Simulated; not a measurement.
Reaction (redistribution): `C[BH][GeH2][F]` + `N[SiH]([SiH3])Cl` → `[NH2][GeH2][F]` + `CB[SiH]([SiH3])Cl`

Gas-phase electronic energies from the program, PBE0-D4/def2-TZVP geometries. CCSD(T)/CBS adds triple-zeta CCSD(T) − MP2 to the extrapolated MP2 energy (def2 sets, frozen cores). For Ge outer-core shells are correlated without core-valence functions, which leaves a few kJ/mol of doubt a bond. Scalar relativity is left out up to krypton. One conformer a species, not always the lowest.

`C[BH][GeH2][F]`:

```xyz
10

C    -0.630    0.001   -1.478
B    -0.402    0.614   -0.074
Ge    0.824   -0.287    1.319
F     0.712    0.553    2.854
H     0.084   -0.754   -1.811
H    -1.607   -0.505   -1.388
H    -0.773    0.751   -2.261
H    -0.984    1.610    0.242
H     2.322   -0.233    0.949
H     0.454   -1.750    1.646
```

`N[SiH]([SiH3])Cl`:

```xyz
10

N    -0.412   -0.167    1.731
Si    0.501   -0.578    0.350
Si   -0.395    0.494   -1.522
Cl    2.504   -0.011    0.437
H    -0.653    0.793    1.917
H    -0.301   -0.687    2.588
H     0.522   -2.058    0.265
H     0.488    0.294   -2.700
H    -0.500    1.952   -1.236
H    -1.753   -0.031   -1.830
```

`[NH2][GeH2][F]`:

Cartesian coordinates in Å:
```
N -0.591 -0.195 -0.973
Ge 0.234 0.340 0.548
F 1.239 -0.930 1.215
H 0.010 -0.387 -1.762
H -1.271 -0.935 -0.875
H -0.819 0.622 1.622
H 1.197 1.484 0.225
```

`CB[SiH]([SiH3])Cl`:

Cartesian coordinates in Å:
```
C -1.509 1.668 -0.641
B -1.292 0.206 -0.184
Si 0.332 -0.879 -0.640
Si 1.707 -1.131 1.245
Cl 1.481 0.021 -2.122
H -2.558 1.964 -0.719
H -1.099 2.264 0.194
H -0.957 1.969 -1.533
H -2.072 -0.306 0.574
H -0.038 -2.234 -1.139
H 0.971 -1.859 2.314
H 2.099 0.208 1.761
H 2.934 -1.892 0.890
```

```csv
species,CCSD(T)/CBS(def2) energy (Eh)
`C[BH][GeH2][F]`,-2242.37501
`N[SiH]([SiH3])Cl`,-1096.32520
`[NH2][GeH2][F]`,-2233.06137
`CB[SiH]([SiH3])Cl`,-1105.62411
```

Question: Work out ΔE.

Answer: ΔE = (-2233.06137) + (-1105.62411) − (-2242.37501) − (-1096.32520) = 0.01473 Eh = +9.2 kcal/mol.

Largest T1 diagnostic among the species: 0.012.

In def2-TZVPP, CCSD(T) changes the Hartree–Fock value by −1.6 kcal/mol (the triples alone add −0.5 kcal/mol) and MP2 changes it by −1.4 kcal/mol.

Wall-clock times of runs on species here (7 to 13 atoms): PBE0-D4/def2-TZVPP single point (4 runs), 2.4 to 5.5 s each on 2 to 4 threads; PBE0-D4/def2-TZVP relaxation (4 runs), 17 to 60 s each on 2 to 4 threads; PBE0-D4/def2-TZVP vibrational analysis (2 runs), 51 s to 3.4 min each on 2 threads; CCSD(T)/def2-TZVPP single point (4 runs), 4.3 s to 4.5 min each on 2 to 4 threads, plus one NVIDIA H100 GPU for one of the runs. They ran on AMD EPYC 7R13 or Arm Neoverse V1 (where recorded). Some hosts and some GPUs were shared with other jobs. The program was a development build.
